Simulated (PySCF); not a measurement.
Metal–ligand bonds in Hf(F)3–Y. Isolated molecules, 0 K electronic values unless said otherwise. One relaxed conformer stands for each flexible species; it need not be the lowest. Multiplicities are imposed; where one is given, others were not computed. Strings in code marks are SMILES.

The HOMO from two functionals at the same geometries (PBE-D3(BJ)/def2-SVP), both in PySCF: PBE-D3(BJ)/def2-TZVP and TPSSh-D3(BJ)/def2-TZVP. 

| species | TPSSh-D3(BJ)/def2-TZVP (eV) |
|---|---|
| Y = Cl ([Hf(F)3(Cl)]) | -9.25 |
| Y = F ([Hf(F)4]) | -11.01 |
| Y = Br | -8.61 |
| Y = OH | -9.23 |
| Y = NH2 | -7.31 |
| Y = CH3 ([Hf(F)3(CH3)]) | -7.80 |
| Y = OCH3 | -8.24 |
| Y = N(CH3)2 | -6.30 |

**Question.** What does PBE-D3(BJ)/def2-TZVP give for each?

**Answer.** 
- Y = Cl ([Hf(F)3(Cl)]): -8.57
- Y = F ([Hf(F)4]): -10.09
- Y = Br: -7.99
- Y = OH: -8.44
- Y = NH2: -6.68
- Y = CH3 ([Hf(F)3(CH3)]): -7.23
- Y = OCH3: -7.51
- Y = N(CH3)2: -5.73
Over these rows, drawn at random from the members with no instability flagged (it was tested for open shells, ions and some series alone), PBE minus TPSSh-D3(BJ): mean +0.69 eV, from +0.57 eV to +0.92 eV.
